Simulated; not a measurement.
Spin states of [neopentasilane]+, started from a rough parent molecule geometry. Each multiplicity (2, 4) was relaxed separately from this start (or a copy with other small noise):

```xyz
17

Si    -0.4423    -0.9167    -2.1482
Si     0.0034    -0.0056     0.0154
Si    -0.0002     2.3153    -0.0886
Si    -1.6842    -0.7313     1.4683
Si     2.1241    -0.7152     0.7549
H     -1.6852    -0.4810    -2.6459
H     -0.4198    -2.2689    -2.1287
H      0.6082    -0.4545    -3.1336
H      0.2076     2.9458     1.2107
H     -1.2751     2.9227    -0.5804
H      1.0016     2.9073    -1.0141
H     -3.0170    -0.3258     1.0556
H     -1.7315    -2.1994     1.5568
H     -1.4631    -0.2342     2.8486
H      2.1490    -2.2326     0.8285
H      3.1977    -0.3077    -0.1247
H      2.4267    -0.2181     2.1256
```

Charge 1. Energies are electronic, without zero-point terms. Only these multiplicities were tried. The multiplicity alone is fixed; the spatial state is the one that the search reached.

Results with PBE0/def2-TZVP (unrestricted):

| state | ΔE (kcal/mol) | <S²> | point group | bonding | Hessian |
|---|---|---|---|---|---|
| doublet | 0.0 | 0.76 | C2 | same bonds | minimum |
| quartet | 68.4 | 3.76 | C1 | complex of H9Si4 + H3Si (closest contact Si···H 2.0 Å, total charge +1) | minimum |

- doublet: Distances (Å): Si1–Si2 2.446, Si1–H6 1.479, Si1–H7 1.477, Si1–H8 1.490, Si2–Si3 2.357, Si2–Si4 2.447, Si2–Si5 2.357, Si3–H9 1.482 (the first ones only); angles (°): Si2–Si1–H6 111.9, Si2–Si1–H7 106.7, Si2–Si1–H8 95.5, H6–Si1–H7 114.2, H6–Si1–H8 112.7, H7–Si1–H8 114.2, Si1–Si2–Si3 116.4, Si1–Si2–Si4 77.7 (the first ones only).
- quartet: Distances (Å): Si1–Si2 2.366, Si1–H6 1.480, Si1–H7 1.484, Si1–H8 1.482, Si2–Si3 2.551, Si2–Si5 2.401, Si3–H9 1.478, Si3–H10 1.482 (the first ones only); angles (°): Si2–Si1–H6 106.6, Si2–Si1–H7 106.3, Si2–Si1–H8 107.0, H6–Si1–H7 112.3, H6–Si1–H8 112.3, H7–Si1–H8 111.9, Si1–Si2–Si3 97.9, Si1–Si2–Si5 129.6 (the first ones only); closest contact between the pieces: Si2···H12 1.96.

quartet: Which piece holds the charge and spin is not read from the run.
